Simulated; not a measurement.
Isolated molecules relaxed with PBE0-D4/def2-TZVP; ΔE leaves out vibrations. CCSD(T)/CBS is the MP2 limit (def2-TZVPP, def2-QZVPP) plus CCSD(T) − MP2 in def2-TZVPP, frozen cores. This one scheme is used for every species. Functionals use def2-TZVPP. B3LYP here is the variant with VWN-RPA as its local correlation; programs differ in this. For Ge outer-core shells are correlated without core-valence functions, which leaves a few kJ/mol of doubt a bond. Scalar relativity is left out up to krypton. One conformer a species, not always the lowest.

Reaction (formal exchange of groups at the Si–Al bond): `C[O][Al]([NH2])[SiH3]` + `F[C]1=[CH][GeH2]1` → `F[C]1=[CH][GeH]1[SiH3]` + `C[O][AlH][NH2]`

```csv
level,ΔE (kJ/mol),difference from CCSD(T)/CBS
PBE-D4,-10.1,5.3
r2SCAN-D4,-13.4,2.0
PBE0-D4,-10.3,5.1
B3LYP-D4,-15.7,-0.3
ωB97X-V,-12.2,3.2
ωB97M-V,-17.0,-1.6
B2PLYP,-16.6,-1.2
PBE,-10.1,5.3
r2SCAN,-13.6,1.8
PBE0,-10.5,4.9
B3LYP,-15.6,-0.2
HF/def2-TZVPP,-14.2,1.2
MP2/def2-TZVPP,-19.3,-3.9
SCS-MP2/def2-TZVPP,-18.1,-2.7
CCSD/def2-TZVPP,-12.7,2.7
CCSD(T)/def2-TZVPP,-12.9,2.5
HF/def2-QZVPP,-14.0,1.4
MP2/def2-QZVPP,-20.6,-5.2
SCS-MP2/def2-QZVPP,-19.0,-3.6
HF/CBS(def2),-14.0,1.4
MP2/CBS(def2),-21.7,-6.3
CCSD/CBS(def2),-15.1,0.3
CCSD(T)/CBS,-15.4,0
```

Largest T1 diagnostic among the species: 0.014.

CCSD(T)/CBS has its own doubt, a few kJ/mol and more with outer-core shells, so smaller differences from it don't rank the levels.

Wall times of runs on species here (7 to 13 atoms): PBE-D4/def2-TZVPP single point (4 runs), 1.8 to 7 s each on 2 to 4 threads; CCSD(T)/def2-TZVPP single point (4 runs), 11 s to 4.2 min each on 2 to 4 threads, plus one NVIDIA H100 GPU for one of the runs. They ran on Arm Neoverse V1 or Intel Xeon Platinum 8488C (where recorded). Some hosts and some GPUs were shared, so the times are rough. The program was a development build.
